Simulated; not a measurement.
Bh II, 106 electrons, occupied as [Rn] 5f14 6d4 7s2.

Calculated with a radial shooting solver on a logarithmic mesh with Libxc functionals: scalar-relativistic Kohn-Sham, PBEsol, spin-polarised, spherical densities, finite nucleus; open shells are filled with parallel spins first (spin-orbit coupling, left out, can overturn this in heavy ions); Fermi nuclear charge, rms radius 5.97 fm (estimated from 0.836 A^(1/3) + 0.57 fm).

Energy parts (hartree):
total: -41470.2775
kinetic: 52882.6105
electron-nucleus: -108702.7478
Hartree: 14965.6541
exchange-correlation: -615.7943

Orbitals (lengths in bohr, moments of r in powers of bohr):
orbital,occ.,eigenvalue (hartree),<1/r>,<r^2>
1s down,1,-6240.802,166.8,0.0001650
1s up,1,-6240.802,166.8,0.0001650
2s up,1,-1242.713,39.40,0.002414
2s down,1,-1242.710,39.40,0.002414
2p up,3,-963.4550,29.46,0.002397
2p down,3,-963.4517,29.46,0.002397
3s up,1,-328.7751,14.21,0.01560
3s down,1,-328.7739,14.21,0.01560
3p up,3,-253.7057,11.50,0.01808
3p down,3,-253.7044,11.50,0.01808
3d up,5,-203.5011,10.43,0.01533
3d down,5,-203.4987,10.43,0.01533
4s up,1,-91.45634,6.228,0.06999
4s down,1,-91.45350,6.228,0.06999
4p up,3,-67.10887,5.190,0.08635
4p down,3,-67.10624,5.190,0.08635
4d up,5,-47.98485,4.661,0.09311
4d down,5,-47.98173,4.661,0.09310
4f up,7,-29.54400,4.313,0.08549
4f down,7,-29.54107,4.313,0.08548
5s up,1,-22.68539,2.928,0.2756
5s down,1,-22.67868,2.928,0.2756
5p up,3,-14.69358,2.434,0.3641
5p down,3,-14.68774,2.434,0.3641
5d up,5,-7.90056,2.064,0.4779
5d down,5,-7.89461,2.064,0.4773
6s up,1,-3.94762,1.279,1.239
6s down,1,-3.91445,1.287,1.226
6p up,3,-1.98082,0.9782,1.989
6p down,3,-1.91627,0.9890,1.955
5f up,7,-1.68383,1.572,0.8189
5f down,7,-1.66748,1.580,0.8055
7s up,1,-0.57911,0.4765,7.854
6d up,4,-0.51319,0.6291,4.769
7s down,1,-0.50638,0.4582,8.478
6d down,0,-0.42655,0.6215,5.062

The highest occupied level is 7s down at -13.779 eV. The density falls to 0.001 e/bohr^3 at r = 4.36 bohr.

Run time: the run behind this took 0.46 s on one thread of Arm Neoverse N1. The host was shared with other jobs.
